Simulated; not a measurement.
Values are calculated unless marked as measured or tabulated.
Question: Valence configurations of Hs (all share [Rn]). Level of theory: scalar-relativistic Kohn-Sham, LDA (Slater exchange, Perdew-Wang correlation), spin-polarised, spherical densities, finite nucleus; open shells are filled with parallel spins first (spin-orbit coupling, left out, can overturn this in heavy ions); Fermi nuclear charge, rms radius 5.97 fm (estimated from 0.836 A^(1/3) + 0.57 fm) (a radial shooting solver on a logarithmic mesh with Libxc functionals). Order these by energy: 5f11 6d7 7s2 7p2; 5f14 6d5 7s2 7p1; 5f14 6d5.5 7s2 7p0.5; 5f14 6d6 7s2; 5f13 6d5 7s2 7p2; 5f14 6d6 7s1 7p1; 5f14 6d5.5 7p2.5; 5f13 6d7 7s2; 5f13 6d4 7s2 7p3; 5f13 6d6 7s2 7p1.

Answer: From the lowest, in eV above it: 5f14 6d6 7s2 0.000; 5f14 6d5.5 7s2 7p0.5 1.534; 5f14 6d5 7s2 7p1 3.280; 5f14 6d6 7s1 7p1 5.422; 5f14 6d5.5 7p2.5 15.278; 5f13 6d7 7s2 40.679; 5f13 6d6 7s2 7p1 45.244; 5f13 6d5 7s2 7p2 50.864; 5f13 6d4 7s2 7p3 60.926; 5f11 6d7 7s2 7p2 150.83. NIST lists [Rn] 5f14 6d6 7s2 as the ground configuration; this level of theory agrees among the configurations tried. The energies are those of spherical high-spin densities, not of single terms.

Time and hardware: 10 timed runs behind this took 0.47 to 0.53 s of wall time each (median 0.51 s), on one thread (processor not recorded).
